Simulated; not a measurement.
A nudged elastic band was laid between two geometries of C2H6AlF + CH4 (15 atoms, charge 0, multiplicity 1).

These are results of UKS BHLYP-D4/def2-SVP, not measurements.

* movable images: 5
* climbing image: yes
* spring: 5.0 eV/Å²
* optimiser: quadratic models (default)
* start path: through a guess of the saddle point
* force threshold: 0.05 eV/Å
* iteration limit: 60
* end points: relaxed

First end point:

```xyz
15
Properties=species:S:1:pos:R:3
Al 0.918 0.014 -0.373
F 1.852 -1.234 0.230
C 0.108 -0.299 -2.109
C 0.939 1.673 0.632
H -0.304 -1.459 1.289
C -1.302 -1.015 1.307
H 0.874 -0.281 -2.894
H -0.645 0.452 -2.372
H -0.364 -1.287 -2.155
H 1.116 1.498 1.698
H 1.743 2.328 0.277
H 0.004 2.234 0.528
H -1.519 -0.457 0.391
H -1.388 -0.346 2.163
H -2.032 -1.822 1.387
```

Last end point:

```xyz
15
Properties=species:S:1:pos:R:3
Al 0.022 0.105 -0.090
F 1.377 -1.370 0.613
C 0.032 -0.311 -2.005
C 0.903 1.724 0.574
H 0.854 -1.875 1.184
C -1.383 -0.719 1.037
H 1.021 -0.170 -2.457
H -0.654 0.353 -2.547
H -0.287 -1.337 -2.222
H 1.063 1.707 1.658
H 1.875 1.898 0.099
H 0.290 2.609 0.362
H -2.325 -0.171 0.906
H -1.173 -0.682 2.114
H -1.616 -1.760 0.774
```

Task: Which bonds break or form, and what moves?

Result: Bonds broken: H5–C6. Bonds formed: Al1–C6, F2–H5. C2H6AlF + CH4 becomes C3H10AlF.

Task: Give the energies along the band, and the barrier.

Result: The run converged. The highest image is number 4 of 0 to 6, 46.9 kcal/mol above the first end and 3.3 kcal/mol above the last; the last end lies 43.6 kcal/mol above the first. Neighbouring images differ by up to 1.4 eV, so the band resolves the path poorly. A vibrational analysis at the climbing image gives one clearly imaginary mode, 719i cm⁻¹: a first-order saddle point. The orbitals stay closed-shell, which can raise the energy where a bond breaks towards radicals; this wasn't checked here.

```
image  path coordinate (Å)  energy (kcal/mol)  H5–C6 (Å)  Al1–C6 (Å)  F2–H5 (Å)
    0                 0.00                0.0       1.09        2.97       2.41
    1                 0.66                0.1       1.09        2.98       2.41
    2                 1.31                1.6       1.09        2.80       2.11
    3                 1.97               14.5       1.13        2.39       1.65
    4                 2.62               46.9       1.57        2.09       1.05
    5                 3.65               43.9       2.32        1.99       0.93
    6                 4.67               43.6       2.52        1.98       0.92
```

Task: What is the geometry of the highest image?

Result: 
```xyz
15
Properties=species:S:1:pos:R:3
Al 0.258 0.043 -0.125
F 1.196 -1.499 0.594
C 0.004 -0.226 -2.037
C 1.007 1.658 0.665
H 0.209 -1.493 0.955
C -1.219 -0.850 1.050
H 0.909 0.005 -2.609
H -0.787 0.428 -2.425
H -0.283 -1.255 -2.277
H 1.225 1.536 1.731
H 1.936 1.966 0.172
H 0.310 2.501 0.573
H -2.036 -0.962 0.329
H -1.484 -0.068 1.770
H -1.245 -1.785 1.632
```

The run took 9.1 min on 4 threads of Arm Neoverse N1 (shared host), peak memory 0.43 GiB.
